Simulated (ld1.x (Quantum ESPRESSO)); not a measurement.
# tantalum (Ta): TM pseudisation with LDA (PZ), scalar-relativistic reference atom.

The input file (ld1.x (Quantum ESPRESSO) 7.5):

```
&input
   title='Ta', zed=73., rel=1, dft='PZ', iswitch=3,
   config='[Xe] 4f14 5d3 6s2 6p0',
   nld=4, rlderiv=4.05, eminld=-4.0, emaxld=5.0, deld=0.02
 /
 &inputp
   pseudotype=2, tm=.true., lloc=1,
   nlcc=.true.,
   file_pseudopw='Ta.UPF', file_wfcaegen='ae.wfc', file_wfcncgen='nc.wfc', file_beta='beta', file_chi='chi'
 /
4
6S  1  0   2.00   0.00  2.20  2.20  0.0
5D  3  2   3.00   0.00  2.60  2.60  0.0
4F  4  3  14.00   0.00  0.60  0.60  0.0
6P  2  1   0.00   0.00  3.75  3.75  0.0
 &test
   configts(1)='4f14 5d3 6s2 6p0'
 /
```

Command:

```bash
ld1.x < Ta.in > Ta.out
```

Resulting log (shortened: banner, matrices, multipoles, cross overlaps and the repeated all-electron block are left out):

```
[... start of the log left out ...]
     s(6S/6S) =  1.000000  <r> =   3.2782  <r2> =   12.2671  r(max) =   2.7443
     s(6P/6P) =  1.000000  <r> =   4.8420  <r2> =   27.3461  r(max) =   3.8944

     ------------------------ End of All-electron run ------------------------

     --------------------- Generating NC pseudopotential ---------------------

      Generating local pot.: lloc=1, matching radius rcloc =   3.7500

      Computing core charge for nlcc:

       r > 0.52 : true rho core
       r < 0.52 : rho core = a sin(br)/r    a= 122.46  b=   4.64

      Integrated core pseudo-charge :  29.32

      Wfc   6S  rcut= 2.191  Using Troullier-Martins method

      Wfc   5D  rcut= 2.610  Using Troullier-Martins method

      Wfc   4F  rcut= 0.597  Using Troullier-Martins method

       Warning: n=4, l=3 expected 0 nodes, found 1
       Setting wfc to zero for this iteration
       (This warning will only be printed once per wavefunction)

     ------------------- End of pseudopotential generation -------------------

     Computing logarithmic derivative in   4.06865

 %%%%%%%%%%%%%%%%%%%%%%%%%%%%%%%%%%%%%%%%%%%%%%%%%%%%%%%%%%%%%%%%%%%%%%%%%%%%%%
     Error in routine run_pseudo (1):
     Errors in PS-KS equation
 %%%%%%%%%%%%%%%%%%%%%%%%%%%%%%%%%%%%%%%%%%%%%%%%%%%%%%%%%%%%%%%%%%%%%%%%%%%%%%

     stopping ...
```

The run stopped because the pseudo-atom solver did not find the valence states with the expected number of nodes, which is the usual sign of a ghost state.

The run took about 0.62 s on one core of a shared server CPU.
